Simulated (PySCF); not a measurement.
H$_{3}$B$_{3}$O$_{3}$, triplet, at a GFN2-xTB geometry (a higher spin typed on purpose: for a closed-shell molecule this is an excited state); R2SCAN/6-31G (PySCF).

A correct input:

PySCF was given this input:
```python
from pyscf import gto, scf, dft

mol = gto.M(
    atom='''
B    -0.57929735    1.23469040    0.54800039
O    -1.39144833   -0.01119379    0.25335119
B    -0.71276192   -1.07949978   -0.10356768
O     0.61272747   -1.17870312   -0.33219028
B     1.37952710    0.02974943   -0.32505831
O     0.72703350    1.07183848    0.11902700
H    -1.17280564    2.10693703   -0.04258851
H    -1.34754767   -2.07949506   -0.21519720
H     2.49651289   -0.00767472   -0.66058948
''',
    basis='6-31g',
    spin=2,
    verbose=4,
)

mf = dft.UKS(mol)
mf.xc = 'r2scan'
mf.kernel()
mf.analyze()
```

It converges to -301.82008 Eh.

Edit:
```diff
     basis='6-31g',
-    spin=2,
+    spin=3,
 )
```

Question: What does the program do after this edit?

Answer: spin was given the multiplicity 2S+1, but PySCF reads 2S. The program stops before any SCF cycle: `RuntimeError: Electron number 42 and spin 3 are not consistent`.

Edit:
```diff
-H     2.49651289   -0.00767472   -0.66058948
 ''',
```

Question: What does the program do after this edit?

Answer: The line of atom 9 (H) was lost. The program stops before any SCF cycle: `RuntimeError: Electron number 41 and spin 2 are not consistent`.

Edit:
```diff
 mf.xc = 'r2scan'
+mf.grids.level = 0
 mf.kernel()
```

Question: Predict the outcome of the edited job.

Answer: grids.level = 0 is too coarse. The run ends without an error, but with the wrong result: -301.86899 Eh against -301.82008 Eh for the correct input (-30.69 kcal/mol). Signs: electrons on the grid 42.018 in place of 42.000.
